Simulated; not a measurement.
Species: Gd II. Configuration: [Kr] 4d10 4f7 5s2 5p5.75 5d1 6s1 7s0.25 (fractional occupations, a model configuration). Calculated with a radial shooting solver on a logarithmic mesh with Libxc functionals: Dirac Kohn-Sham, PBEsol, spin-unpolarised, spherical densities, finite nucleus; open shells fill j = l - 1/2 first; Fermi nuclear charge, rms radius 5.1569 fm.

Spin-orbit splittings of the eigenvalues, e(l+1/2) - e(l-1/2), with zeta = 2 splitting/(2l+1) and mean radii in bohr:

shell	occ.	splitting (eV)	zeta (eV)	<r> j=l-1/2	<r> j=l+1/2
2p	6	695.4	463.6	0.07747	0.08431
3p	6	142.6	95.08	0.2337	0.2468
3d	10	31.08	12.43	0.2188	0.2229
4p	6	31.79	21.19	0.5649	0.5946
4d	10	5.746	2.298	0.6304	0.6408
4f	7	0.7562	0.2160	0.8559	0.8681
5p	5.75	4.420	2.947	1.488	1.581
5d	1	0.3418	0.1367	2.423	2.481

The calculation behind this took 0.2 s (wall time) on one thread (processor not recorded).
